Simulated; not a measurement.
Isolated molecules relaxed with PBE0-D4/def2-TZVP; ΔE leaves out vibrations. CCSD(T)/CBS is the MP2 limit (def2-TZVPP, def2-QZVPP) plus CCSD(T) − MP2 in def2-TZVPP, frozen cores. This one scheme is used for every species. Functionals use def2-TZVPP. Each species was taken in one conformer, which may not be the lowest.

`[SiH3][CH2][AlH][Cl]` + H₂ → `C[SiH3]` + `[AlH2][Cl]`  (hydrogenolysis of a C–Al bond)

| level | ΔE (kJ/mol) |
| --- | --- |
| PBE-D4 | 0.7 |
| r2SCANh | -2.5 |

(1) What does CCSD(T)/CBS give? (Estimate.)

Largest T1 diagnostic among the species: 0.010.

## Answers

(1) Computed: -1.5 kJ/mol. The listed levels differ from it by 2.2, -1.0 kJ/mol.

In def2-TZVPP, CCSD(T) changes the Hartree–Fock value by +28.1 kJ/mol (the triples alone add +5.4 kJ/mol) and MP2 changes it by +34.9 kJ/mol. From BLYP to BHLYP (50 % exact exchange), in def2-TZVPP and without D4, ΔE moves by −4.2 kJ/mol. At CCSD(T), def2-SVP lies −12.8 kJ/mol from the extrapolated value and def2-TZVPP −2.6 kJ/mol.

CCSD(T)/CBS has its own doubt, a few kJ/mol and more with outer-core shells, so smaller differences from it don't rank the levels.

Wall times of runs on species here (2 to 10 atoms): CCSD(T)/def2-SVP single point (4 runs), 0.1 to 6 s each on 2 to 4 threads; MP2/def2-QZVPP single point, 47 s on 2 threads. They ran on various Arm Neoverse and Intel Xeon processors (where recorded). Some hosts were shared with other jobs. The program was a development build.
